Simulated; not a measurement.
Reactions of GeH₃NO (`[NH2][Ge][OH]`).

Computed with an electronic-structure code on PBE0-D4/def2-TZVP structures; ΔE is electronic, products minus reactants. CCSD(T)/CBS adds triple-zeta CCSD(T) − MP2 to the extrapolated MP2 energy (def2 sets, frozen cores). This one scheme is used for every species. For Ge outer-core shells are correlated without core-valence functions, which leaves a few kJ/mol of doubt a bond. Scalar relativity is left out up to krypton. Each species was taken in one conformer, which may not be the lowest.

(1) Order these by ΔE at CCSD(T)/CBS, lowest first. (An estimate is asked.)
A. `[NH2][Ge][OH]` + `CCC[SiH2]S` → `C[CH2][Ge][OH]` + `NC[SiH2]S`
B. `[NH2][Ge][OH]` + `[NH2][Al]([NH2])[O][SiH3]` → `[NH2][Ge][O][SiH3]` + `[NH2][Al]([NH2])[OH]`
C. `[NH2][Ge][OH]` + `[OH][GeH]([OH])[F]` → `[NH2][Ge][F]` + `[OH][GeH]([OH])[OH]`
D. `[NH2][Ge][OH]` + CH₃SH → `C[S][Ge][OH]` + NH₃
E. `[NH2][Ge][OH]` + `SB(Cl)Cl` → `[NH2][Ge][Cl]` + `OB(S)Cl`

Largest T1 diagnostic: 0.014, for `[NH2][Ge][F]`.

Results:

(1) E (-23.3 kcal/mol), D (-9.3 kcal/mol), C (-2.2 kcal/mol), B (+1.6 kcal/mol), A (+32.9 kcal/mol).

Wall-clock times of runs on species here: PBE0-D4/def2-TZVP vibrational analysis (13 runs), 7.5 s to 2.8 min each. They ran on 2 to 4 threads of various AMD EPYC, Arm Neoverse and Intel Xeon processors (where recorded). Some shared hosts; development build.
